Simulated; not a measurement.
Two members of one family (Series AlCl2X), computed with an electronic-structure code in the gas phase. The two geometries come from different levels. A negative affinity means that the extra electron isn't bound at that geometry and level; within about 0.2 eV of zero the sign isn't settled. Binding counts from free atoms in the multiplicity of their measured ground term, without zero-point energy. A dash marks a value that wasn't run or was left out as unsound. The structures are stationary points that may keep the symmetry of their start. Remarks come from the PBE and PBE0 runs and from stability tests at other levels; not every state was tested. A HOMO above zero means that the electron is unbound at that level and held by the basis, or that self-interaction error raises the level; the energy of removing that electron tells which.

First: AlCl2(SiH3) (singlet, charge 0, PBE0-D4/def2-SVP geometry).

```
atom   x (Å)   y (Å)   z (Å)
 Al1  -0.947   0.034   0.879
 Cl2  -0.543  -0.003   2.939
 Cl3  -2.969   0.168   0.327
 Si4   0.832  -0.046  -0.775
  H5   0.344  -0.676  -2.039
  H6   1.996  -0.823  -0.251
  H7   1.288   1.347  -1.080
```

```csv
level,HOMO (eV),LUMO (eV),gap (eV),vertical EA (eV),binding per atom (eV)
PBE-D4/def2-SVP,-7.14,-2.47,4.67,–,3.03
r2SCAN-D4/def2-TZVP,-7.48,-2.44,5.05,–,3.08
r2SCAN-D4/def2-TZVPD,-7.50,-2.47,5.03,0.49,3.08
PBE0-D4/def2-TZVPD,-8.37,-1.94,6.43,0.46,3.02
BHLYP-D4/def2-TZVP,-9.36,-1.06,8.30,–,2.99
```

Remarks: HOMO above zero (-1 doublet).

Second: AlCl2(OMe) (singlet, charge 0, r2SCAN-D4/def2-SVP geometry).

```xyz
8

Al    0.1491    1.3616   -0.6972
Cl   -1.3580    2.4514    0.2582
Cl    1.3282    2.2639   -2.1579
O     0.4359   -0.2447   -0.3102
C    -0.0439   -1.2414    0.5494
H     0.7704   -1.6055    1.1993
H    -0.4145   -2.1010   -0.0367
H    -0.8672   -0.8844    1.1952
```

Problem. Estimate how these quantities change from the first to the second (second minus first).

Solution. 
| level | Δ HOMO (eV) | Δ LUMO (eV) | Δ gap (eV) | Δ vertical EA (eV) | Δ binding per atom (eV) |
| --- | --- | --- | --- | --- | --- |
| PBE-D4/def2-SVP | 0.22 | 0.90 | 0.68 | – | 0.88 |
| r2SCAN-D4/def2-TZVP | 0.05 | 1.08 | 1.03 | – | 0.79 |
| r2SCAN-D4/def2-TZVPD | 0.04 | 0.96 | 0.92 | -0.58 | 0.79 |
| PBE0-D4/def2-TZVPD | -0.30 | 0.75 | 1.05 | -0.51 | 0.80 |
| BHLYP-D4/def2-TZVP | -0.75 | 0.95 | 1.70 | – | 0.72 |

Remarks: HOMO above zero (-1 doublet).

Cost: 22 timed runs behind this (inputs of 7 to 8 atoms) took 0.6 to 38 s of wall time each (median 4.1 s), on 4 threads of Arm Neoverse V2. Of these: PBE-D4/def2-SVP single point (2 runs, 7 to 8 atoms), 0.6 to 0.75 s each; PBE0-D4/def2-TZVP single point (2 runs, 7 to 8 atoms), 1.6 to 2.2 s each; PBE0-D4/def2-SVP relaxation (7 atoms), 4.6 s; PBE0-D4/def2-TZVPD single point (4 runs, 7 to 8 atoms), 2.6 to 9 s each; r2SCAN-D4/def2-TZVPD single point (4 runs, 7 to 8 atoms), 3.8 to 13 s each; r2SCAN-D4/def2-SVP relaxation (8 atoms), 38 s. Launch command: `dft run in.yaml --threads 4 --pin off --events-out ev --progress --plain --max-ram 3916MiB`. The times give a sense of scale, and aren't a controlled comparison. The hosts were shared, and the program was a development build.
